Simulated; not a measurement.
A made-up structure of CH3OSSi (charge -1), singlet:

| atom | x (Å) | y (Å) | z (Å) |
| --- | --- | --- | --- |
| O1 | -1.2618 | 1.1018 | -1.0694 |
| Si2 | -0.4829 | 0.7282 | 0.5546 |
| C3 | 0.7997 | -0.7469 | 0.3843 |
| S4 | 1.1788 | -1.5700 | -1.2464 |
| H5 | -0.8047 | 0.4192 | -1.7150 |
| H6 | -0.8363 | 1.2187 | 1.7221 |
| H7 | 1.4072 | -1.1510 | 1.3698 |

It is relaxed with PBE-D4/def2-SVPD and then PBE0-D4/def2-TZVPD. Atoms count as bonded within 1.22 times the sum of their covalent radii (H–H: 0.88 Å). The end point is not checked to be a true minimum.

(1) Does its bonding change? (A judgement: the text doesn't fix the answer.)

## Answers

(1) Computed: No: no bond forms or breaks.

Where it ends: The first stage lowers the energy by 1.85 eV in 11 steps. It ends as CH₃OSSi ([OH][SiH][CH][S]), total charge -1:
| atom | x (Å) | y (Å) | z (Å) |
| --- | --- | --- | --- |
| O1 | -1.0335 | 1.0700 | -0.9754 |
| Si2 | -0.0838 | 0.9699 | 0.4180 |
| C3 | 0.7375 | -0.6454 | 0.3375 |
| S4 | 0.9276 | -1.5174 | -1.0851 |
| H5 | -0.8156 | 0.2859 | -1.5097 |
| H6 | -1.0268 | 0.8285 | 1.5999 |
| H7 | 1.2946 | -0.9915 | 1.2148 |

Labels in which every atom is bracketed show which atoms are joined, not bond orders.

For scale, one of the runs: PBE0-D4/def2-TZVPD relaxation, 193 basis functions, launched by `dft run in.yaml --threads 2 --pin off --events-out ev --progress --plain --max-ram 4352MiB`. Hardware: 2 CPU threads of an Intel Xeon Platinum 8259CL, shared host. Wall time about 87 s.
